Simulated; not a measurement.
Reactions of C2H6BrFSi (`FC([SiH3])CBr`).

Computed with an electronic-structure code on PBE0-D4/def2-TZVP structures; ΔE is electronic, products minus reactants. CCSD(T)/CBS adds triple-zeta CCSD(T) − MP2 to the extrapolated MP2 energy (def2 sets, frozen cores). This one scheme is used for every species. Functionals use def2-TZVPP. B3LYP here is the variant with VWN-RPA as its local correlation; programs differ in this. For Br outer-core shells are correlated without core-valence functions, which leaves a few kJ/mol of doubt a bond. Scalar relativity is left out up to krypton. One conformer a species, not always the lowest.

```csv
reaction,B3LYP-D4 (kJ/mol),HF/CBS(def2) (kJ/mol),ωB97M-V (kJ/mol)
`FC([SiH3])CBr` + H₂ → `[SiH3]CCBr` + H–F,-111,-125,-114
`FC([SiH3])CBr` + HCl → `FC(Cl)CBr` + SiH₄,31,26,29
`FC([SiH3])CBr` + NH₃ → `NC(F)[SiH3]` + `CBr`,1,-5,2
`FC([SiH3])CBr` + H–F → `FC(F)CBr` + SiH₄,20,-4,18
`FC([SiH3])CBr` + `N[SiH3]` → `N[SiH2]C(F)[SiH3]` + `CBr`,-28,-21,-27
`FC([SiH3])CBr` → `C[Si](C)(F)Br`,-448,-462,-459
```

**Question.** Give the CCSD(T)/CBS values in the same order. (An estimate is asked.)

**Answer.** Computed: -126, 31, 9, 31, -24, -463 kJ/mol.

Largest T1 diagnostic: 0.012, for `NC(F)[SiH3]`.

Wall-clock times of runs on species here: PBE0-D4/def2-TZVP relaxation (14 runs), 0.15 to 75 s each. They ran on 2 to 4 threads of various AMD EPYC, Arm Neoverse and Intel Xeon processors (where recorded), plus one NVIDIA H100 GPU for 2 of the runs. Some shared hosts and GPUs; development build.
